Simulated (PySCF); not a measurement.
Family: molecular n-dopants and donors. Isolated molecules, 0 K electronic values unless said otherwise. Each species was relaxed from one start; no search for lower structures was made at this level. Strings in code marks are SMILES.

All values below come from PBE-D3(BJ)/def2-SVP // B3LYP-D3(BJ)/def2-SVP run with PySCF. Excitations are Tamm–Dancoff values on a coarser integration grid. The basis has no diffuse functions, so Rydberg states are missing or too high.

```csv
species,HOMO–LUMO gap (eV),T1 excitation (TDA) (eV),S1–T1 gap (TDA) (eV)
TTF `C1=CSC(=C2SC=CS2)S1`,2.16,2.04,0.24
dihydrodimethylphenazine `CN1c2ccccc2N(C)c2ccccc21`,2.88,2.68,0.43
dipyranylidene `C1=CC(=C2C=COC=C2)C=CO1`,2.36,1.98,0.66
```
